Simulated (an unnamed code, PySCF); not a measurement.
This PySCF input computes a PBE/def2-TZVPD energy:

```python
from pyscf import gto, scf, dft

mol = gto.M(
    atom='''
    S    -0.00363453   -0.14274570   -1.42474196
    H     0.98044135    0.77796694   -1.50922476
    H    -0.97661241    0.79001560   -1.50559534
    S     0.00497619    0.14272871    1.42473961
    H     0.96571839   -0.80260516    1.50581212
    H    -0.99101385   -0.76510562    1.50904562
    ''',
    basis='def2-tzvpd',
    charge=1,
    spin=1,
    verbose=4,
)

mf = dft.UKS(mol, xc='pbe').density_fit(auxbasis='def2-universal-jkfit')
mf.grids.level = 3
mf.conv_tol = 1e-9
mf.max_cycle = 100
mf.max_memory = 1500
mf.kernel()
if not mf.converged:
    mf = mf.newton()
    mf.kernel(mf.make_rdm1())
for _ in range(2):
    mo, _, stable, _ = mf.stability(return_status=True)
    if stable:
        break
    mf.kernel(mf.make_rdm1(mo, mf.mo_occ))
mf.analyze()
```

Write an input for the same energy in the unnamed code and say what it gives.


Unnamed-code input:
```yaml
crystal:
  periodic: [false, false, false]
  atoms:
    - {symbol: S, position_ang: [-0.00363453, -0.14274570, -1.42474196]}
    - {symbol: H, position_ang: [0.98044135, 0.77796694, -1.50922476]}
    - {symbol: H, position_ang: [-0.97661241, 0.79001560, -1.50559534]}
    - {symbol: S, position_ang: [0.00497619, 0.14272871, 1.42473961]}
    - {symbol: H, position_ang: [0.96571839, -0.80260516, 1.50581212]}
    - {symbol: H, position_ang: [-0.99101385, -0.76510562, 1.50904562]}
basis:
  gaussian:
    orbitals: def2-TZVPD
hamiltonian:
  xc: {name: PBE}
total_charge: 1
magnetization: {spin_polarized: true, initial_magnetization: 1}
output: {forces: true}
```
It gives -798.14548 Eh, and PySCF -798.14554 Eh, a difference of 0.06 mEh, from the treatment of integrals and grids.

It need not be the lowest isomer of its formula.
